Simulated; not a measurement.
Cost and result for the atomization energy of CH$_{8}$GeSSi (`S[SiH2][CH2][GeH3]`) (12 atoms, 11 bonds).

Cartesian coordinates in Å:
```
S -0.369 2.431 0.523
Si 0.517 1.083 -0.887
C 0.666 -0.647 -0.217
Ge -0.988 -1.328 0.594
H 0.616 2.309 1.429
H 1.844 1.597 -1.321
H -0.424 1.115 -2.036
H 1.462 -0.695 0.531
H 0.954 -1.314 -1.037
H -2.203 -0.888 -0.239
H -1.133 -0.795 2.026
H -0.942 -2.867 0.634
```

Total charge 0; spin multiplicity 1. Correlated methods include outer-core shells of Ge, which these sets cover unevenly. Scalar relativity is left out up to krypton. All single points use the PBE0-D4/def2-TZVP geometry. It is one conformer, not always the lowest. Program: an electronic-structure code. All runs use 4 threads of an INTEL XEON PLATINUM 8581C on a shared host. Times are those of one run each, without the atoms' runs, and a repeat can differ threefold. Electronic energies, without spin–orbit coupling; frozen cores. CCSD(T)/CBS adds CCSD(T) − MP2 in def2-TZVPP to the MP2 limit, and its time is that of the two runs behind it. T1 = 0.011. With those shells the extrapolation isn't a true limit. B3LYP takes the VWN-RPA correlation (the form of Gaussian; ORCA's B3LYP/G). HSE06 is the plane-wave form, built on full-range PBE exchange.

CCSD(T)/CBS is a level of theory with its own doubt, some kJ/mol a heavy atom from the limit and from the frozen cores, so smaller differences don't rank the functionals.

```json
{"level": "LDA (SPW92)/def2-TZVPP", "functions": "275", "wall time": "1.1 s", "atomization (kcal/mol)": "998.5", "difference from CCSD(T)/CBS": "102.3", "per bond": "9.3"}
{"level": "BLYP-D4/def2-TZVPP", "functions": "275", "wall time": "1.6 s", "atomization (kcal/mol)": "878.5", "difference from CCSD(T)/CBS": "-17.7", "per bond": "-1.6"}
{"level": "PBE-D4/def2-TZVPP (with forces)", "functions": "275", "wall time": "1.9 s", "atomization (kcal/mol)": "889.9", "difference from CCSD(T)/CBS": "-6.3", "per bond": "-0.6"}
{"level": "BHLYP-D4/def2-TZVPP", "functions": "275", "wall time": "2.8 s", "atomization (kcal/mol)": "877.7", "difference from CCSD(T)/CBS": "-18.5", "per bond": "-1.7"}
{"level": "HSE06-D4/def2-TZVPP", "functions": "275", "wall time": "3 s", "atomization (kcal/mol)": "886.7", "difference from CCSD(T)/CBS": "-9.5", "per bond": "-0.9"}
{"level": "B3LYP-D4/def2-TZVPP (with forces)", "functions": "275", "wall time": "4.1 s", "atomization (kcal/mol)": "888.7", "difference from CCSD(T)/CBS": "-7.5", "per bond": "-0.7"}
{"level": "CCSD(T)/def2-SVP", "functions": "122", "wall time": "4.3 s", "atomization (kcal/mol)": "837.4", "difference from CCSD(T)/CBS": "-58.8", "per bond": "-5.3"}
{"level": "PBE-QIDH/def2-TZVPP", "functions": "275", "wall time": "4.5 s", "atomization (kcal/mol)": "885.9", "difference from CCSD(T)/CBS": "-10.3", "per bond": "-0.9"}
{"level": "ωB97X-V/def2-TZVPP", "functions": "275", "wall time": "6 s", "atomization (kcal/mol)": "899.8", "difference from CCSD(T)/CBS": "3.6", "per bond": "0.3"}
{"level": "ωB97M-V/def2-TZVPP (with forces)", "functions": "275", "wall time": "8.5 s", "atomization (kcal/mol)": "893.7", "difference from CCSD(T)/CBS": "-2.5", "per bond": "-0.2"}
{"level": "MP2/def2-QZVPP", "functions": "526", "wall time": "26 s", "atomization (kcal/mol)": "884.8", "difference from CCSD(T)/CBS": "-11.4", "per bond": "-1.0"}
{"level": "CCSD(T)/def2-TZVPP", "functions": "275", "wall time": "110 s", "atomization (kcal/mol)": "876.0", "difference from CCSD(T)/CBS": "-20.2", "per bond": "-1.8"}
{"level": "CCSD(T)/CBS(def2)", "functions": "–", "wall time": "2.3 min", "atomization (kcal/mol)": "896.2", "difference from CCSD(T)/CBS": "0.0", "per bond": "0.0"}
```

The D4 term adds +11.6 kcal/mol with B3LYP and +6.1 kcal/mol with PBE0; it sums over pairs of atoms, weighted by their polarisabilities, and B3LYP, whose exchange is more repulsive, gets the larger term. From r2SCAN to r2SCAN0 (25 % exact exchange), in def2-TZVPP and without D4, the atomization energy moves by −6.8 kcal/mol: exact exchange takes away binding that semilocal exchange gives to molecules. At CCSD(T), def2-SVP lies −58.8 kcal/mol from the extrapolated value and def2-TZVPP −20.2 kcal/mol: correlation converges slowly with the basis, and small sets miss more of it in the bonded molecule than in its fragments.

For some Ge, Se and Sn compounds the MP2-based and the directly extrapolated limit differ by 10 to 25 kJ/mol.

Hardware used for the timed runs behind this: 2 to 4 threads of Intel Xeon Platinum 8581C (where recorded). Some machines were shared, and the program was a development build.
